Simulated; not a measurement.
Reactions of `F[B]([AlH2])[SiH3]`.

Computed with an electronic-structure code on PBE0-D4/def2-TZVP structures; ΔE is electronic, products minus reactants. CCSD(T)/CBS is the MP2 limit (def2-TZVPP, def2-QZVPP) plus CCSD(T) − MP2 in def2-TZVPP, frozen cores. This one scheme is used for every species, atoms too. No spin–orbit coupling; open shells (•) take unrestricted orbitals. Spin–orbit coupling would lower the free atoms: a little for Al, B, F, Si. For As, Se outer-core shells are correlated without core-valence functions, so the limit isn't a true one: a few kJ/mol of doubt a bond, and 10 to 20 or more in all where bonds break to atoms. Scalar relativity is left out up to krypton. Each species was taken in one conformer, which may not be the lowest. Close contacts that the SMILES don't draw, and that count in the energies: Al···F 1.99 Å in `[F][Al]([F])[S][AlH2]`.

```tsv
reaction	CCSD/CBS(def2) (kcal/mol)	MP2/CBS(def2) (kcal/mol)
`F[B]([AlH2])[SiH3]` + `C=C[SiH2][AsH2]` → `F[B]([SiH3])[AlH][AsH2]` + `C=C[SiH3]`	-8.8	-8.6
`F[B]([AlH2])[SiH3]` + H–F → `F[B](F)[AlH2]` + SiH₄	-47.3	-47.8
`F[B]([AlH2])[SiH3]` + CH₃NH₂ → `CNB(F)[SiH3]` + `[AlH3]`	-44.3	-46.7
`F[B]([AlH2])[SiH3]` + H₂ → `F[BH][AlH2]` + SiH₄	-11.8	-10.9
`F[B]([AlH2])[SiH3]` + H₂Se → `FB([SiH3])[SeH]` + `[AlH3]`	-28.3	-31.8
`F[B]([AlH2])[SiH3]` + `[NH2][AlH2]` → `[AlH2][NH][AlH2]` + `FB[SiH3]`	-33.6	-36.1
`F[B]([AlH2])[SiH3]` → Al• + B• + F• + 5 H• + Si•	632.3	641.8
`F[B]([AlH2])[SiH3]` + `[SiH3][SeH]` → `[AlH2][Se][SiH3]` + `FB[SiH3]`	-42.2	-45.5
`F[B]([AlH2])[SiH3]` + `[NH2][Al]([NH2])[F]` → `[NH2][Al]([F])[NH][SiH3]` + `F[BH][AlH2]`	-19.8	-21.4
`F[B]([AlH2])[SiH3]` + `[F][Al]([F])[SH]` → `[F][Al]([F])[S][AlH2]` + `FB[SiH3]`	-45.0	-48.6
```

Problem. Give the CCSD(T)/CBS values in the same order. (An estimate is asked.)

Solution. The program gave: -8.8, -46.7, -44.4, -10.5, -28.8, -33.5, 638.9, -42.2, -19.3, -45.5 kcal/mol.

Largest T1 diagnostic: 0.018, for Al•.

Wall times of runs on species here (2 to 12 atoms): PBE0-D4/def2-TZVPP single point (23 runs), 0.05 to 5.5 s each; PBE0-D4/def2-TZVP relaxation (23 runs), 0.15 s to 2.3 min each; MP2/def2-QZVPP single point (16 runs), 4.9 to 43 s each; PBE0-D4/def2-TZVP vibrational analysis (19 runs), 0.15 s to 5.1 min each. They ran on 2 to 4 threads of various AMD EPYC, Arm Neoverse and Intel Xeon processors (where recorded). Some hosts were shared, and the program was a development build.
